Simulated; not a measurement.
Species: neutral mendelevium. Configuration: [Rn] 5f13 7s2 (the NIST ground configuration).

Method: Dirac Kohn-Sham, LDA (Slater exchange, VWN5 correlation), spin-unpolarised, spherical densities, point nucleus; open shells fill j = l - 1/2 first; computed with a radial shooting solver on a logarithmic mesh with Libxc functionals.

Energy parts (hartree):
part                       energy
total                 -35840.6285
kinetic                46842.6915
electron-nucleus      -95316.0830
Hartree                13187.9955
exchange-correlation    -555.2325

Orbitals (lengths in bohr, moments of r in powers of bohr; r(max) is where P^2 peaks):
| orbital | occ. | eigenvalue (hartree) | r(max) |
|---|---|---|---|
| 1s1/2 | 2 | -5370.410 | 0.006745 |
| 2s1/2 | 2 | -1040.399 | 0.04174 |
| 2p1/2 | 2 | -1005.677 | 0.02890 |
| 2p3/2 | 4 | -779.1661 | 0.03910 |
| 3s1/2 | 2 | -270.0289 | 0.1187 |
| 3p1/2 | 2 | -254.3477 | 0.1092 |
| 3p3/2 | 4 | -200.8834 | 0.1292 |
| 3d3/2 | 4 | -177.1850 | 0.09854 |
| 3d5/2 | 6 | -167.0106 | 0.1037 |
| 4s1/2 | 2 | -72.25944 | 0.2630 |
| 4p1/2 | 2 | -65.03205 | 0.2582 |
| 4p3/2 | 4 | -50.44328 | 0.2961 |
| 4d3/2 | 4 | -39.31369 | 0.2825 |
| 4d5/2 | 6 | -36.74493 | 0.2929 |
| 4f5/2 | 6 | -22.06254 | 0.2436 |
| 4f7/2 | 8 | -21.34451 | 0.2480 |
| 5s1/2 | 2 | -16.64286 | 0.5334 |
| 5p1/2 | 2 | -13.64897 | 0.5439 |
| 5p3/2 | 4 | -9.81379 | 0.6191 |
| 5d3/2 | 4 | -5.50921 | 0.6537 |
| 5d5/2 | 6 | -4.94615 | 0.6772 |
| 5f5/2 | 6 | -0.24114 | 0.7978 |
| 5f7/2 | 7 | -0.16247 | 0.8156 |
| 6s1/2 | 2 | -2.27442 | 1.118 |
| 6p1/2 | 2 | -1.38760 | 1.211 |
| 6p3/2 | 4 | -0.81354 | 1.441 |
| 6d3/2 | 0 | -0.03026 | 2.271 |
| 6d5/2 | 0 | -0.01600 | 2.579 |
| 7s1/2 | 2 | -0.15861 | 3.114 |
| 7p1/2 | 0 | -0.05089 | 4.196 |
| 7p3/2 | 0 | -0.02680 | 5.241 |

The highest occupied level is 7s1/2 at -4.316 eV. Summed over all electrons, <r^2> = 85.55 bohr^2, which gives a Langevin (diamagnetic) susceptibility term of -67.8 x 10^-6 cm^3/mol. The density falls to 0.001 e/bohr^3 at r = 4.96 bohr. For comparison, the ionisation energy in NIST's Atomic Spectra Database is 6.6 eV (semi-empirical). In exact Kohn-Sham theory the highest level is minus the ionisation energy, but local and semilocal functionals leave it too shallow, through self-interaction and a potential that decays too fast; potentials with the right tail come closer.

Run on one thread of a shared host, so times are rough (Arm Neoverse N1): 0.33 s of CPU time, 0.33 s wall, 16 iterations on 2728 mesh points.

Beside tabulated values, note that spin-unpolarised runs miss the spin-polarisation part of the exchange energy of open shells.
